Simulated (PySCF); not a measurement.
Al2(mu-Br)2(OH)4 (Al2Br2H4O4), SMILES [OH][Al]([OH])[Br].[OH][Al]([OH])[Br] (of the two monomers; the molecule is their bridged dimer), neutral, multiplicity 1.

Geometry optimised at PBE0-D3(BJ)/def2-SVP. The isomer is the one that the SMILES or the coordinates give; other isomers of the formula were not compared. One conformer was computed; it need not be the lowest.

The numbers are results of TDA-CAM-B3LYP/def2-SVPD (PySCF), not measurements.

Vertical excitations. The molecule is in vacuum. State labels are in the subgroup C2.

Computed UV-visible absorptions:
| state | symmetry | energy (eV) | λ (nm) | f | main pairs |
|---|---|---|---|---|---|
| S1 | B | 7.13 | 174 | 0.003 | HOMO→LUMO 78 % |
| S2 | A | 7.33 | 169 | 0.000 | HOMO−1→LUMO 67 % |
| S3 | A | 7.39 | 168 | 0.001 | HOMO−4→LUMO 50 %, HOMO→LUMO+1 25 % |
| S4 | A | 7.65 | 162 | 0.039 | HOMO−2→LUMO 76 % |
| S5 | A | 7.71 | 161 | 0.001 | HOMO→LUMO+2 50 %, HOMO−4→LUMO 10 %, HOMO→LUMO+1 9 %, HOMO−6→LUMO+1 8 % |
| S6 | B | 7.72 | 161 | 0.244 | HOMO−3→LUMO 39 %, HOMO−1→LUMO+1 23 %, HOMO−5→LUMO 10 % |
| T1 | B | 6.85 | 181 | 0 | HOMO→LUMO 67 %, HOMO−4→LUMO+1 12 % |
| T2 | A | 7.00 | 177 | 0 | HOMO−1→LUMO 38 %, HOMO→LUMO+1 18 %, HOMO−4→LUMO 10 %, HOMO−3→LUMO+1 6 % |
Triplets are in the Tamm–Dancoff approximation.
